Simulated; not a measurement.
Geometry optimisation, DFT PBE-D3(BJ), scalar-relativistic, plane waves, PAW.

Input file:

```yaml
accuracy: low
crystal:
  lattice:
    - [5.718479, 0.0, 0.0]
    - [0.0, 5.718479, 0.0]
    - [0.0, 0.0, 5.718479]
  atoms:
    - { symbol: O, position: [0.2392786, 0.803766, 0.6603506] }
    - { symbol: H, position: [0.1786031, 0.8363256, 0.5056053] }
    - { symbol: H, position: [0.3606259, 0.9199183, 0.6820585] }
    - { symbol: O, position: [1.0334579, 0.5437154, 0.2843056] }
    - { symbol: H, position: [0.8654011, 0.5226306, 0.2846179] }
    - { symbol: H, position: [1.088157, 0.4386819, 0.4053995] }
    - { symbol: O, position: [0.7644981, -0.0060028, 0.9865002] }
    - { symbol: H, position: [0.8316755, 0.1383028, 0.9286139] }
    - { symbol: H, position: [0.6694509, -0.061493, 0.8577578] }
    - { symbol: O, position: [0.5352195, 0.6154204, 0.243824] }
    - { symbol: H, position: [0.3882609, 0.5344473, 0.2669383] }
    - { symbol: H, position: [0.6068206, 0.6149963, 0.3973194] }
    - { symbol: C, position: [0.5115417, 0.4301809, 0.730867] }
    - { symbol: O, position: [0.6940099, 0.2888644, 0.6378492] }
    - { symbol: H, position: [0.3506432, 0.3713452, 0.6474905] }
    - { symbol: H, position: [0.8389312, 0.3389907, 0.7103615] }
    - { symbol: H, position: [0.4929458, 0.409364, 0.9206126] }
    - { symbol: H, position: [0.5361884, 0.6161978, 0.691209] }
basis:
  ecutwfc: 420.0
kpoints:
  mp_grid: { grid: [1, 1, 1] }
hamiltonian:
  xc: pbe
  dispersion: d3bj
scf:
  occupations: { method: fermi_dirac, width: 0.05 }
  lower_state_search: "off"
relax:
  f_tol: 0.3
  max_steps: 15
  adjacent_minimum: "off"
```

Command:

```bash
$ dft run input.yaml --threads 1 --pin off --max-ram 3072MiB --backend cpu --events-out ev --progress --plain --runs-dir out
```

Task: Where does it end, and by what steps?

Result: The run ended unconverged. Limits of this set-up: coarse k mesh, low accuracy level. After 14 steps the energy has fallen by 2.655 eV; H9 moved furthest, 1.47 Å.

```tsv
step	energy less start (eV)	largest force component (eV/Å)	accepted
0	0.0000	0.858	yes
1	-0.5724	0.997	yes
2	-0.8376	1.964	yes
3	-1.1454	1.549	yes
4	-1.3995	1.312	yes
5	-1.5995	1.206	yes
6	-1.7932	1.256	yes
7	-1.9728	1.216	yes
8	-2.1336	1.015	yes
9	-2.2373	0.881	yes
10	-2.3379	0.815	yes
11	-2.4255	0.642	yes
12	-2.5020	0.972	yes
13	-2.5873	0.805	yes
14	-2.6546	0.742	yes
```

```xyz
18
Lattice="5.7185 0.0000 0.0000 0.0000 5.7185 0.0000 0.0000 0.0000 5.7185" Properties=species:S:1:pos:R:3
O 0.882 5.040 3.774
H 0.847 4.268 3.176
H 1.784 5.426 3.697
O 6.161 2.975 1.559
H 5.287 3.385 1.389
H 6.024 2.064 1.220
O 5.136 0.561 5.739
H 5.716 -0.011 5.181
H 4.520 -0.075 6.175
O 3.415 4.399 1.310
H 2.546 3.984 1.117
H 3.238 4.923 2.136
C 2.609 2.056 4.295
O 3.277 0.953 3.660
H 1.587 2.111 3.892
H 4.086 0.796 4.209
H 2.570 1.916 5.388
H 3.136 3.010 4.080
```

Run time: 16 s on 1 CPU thread of a shared host.
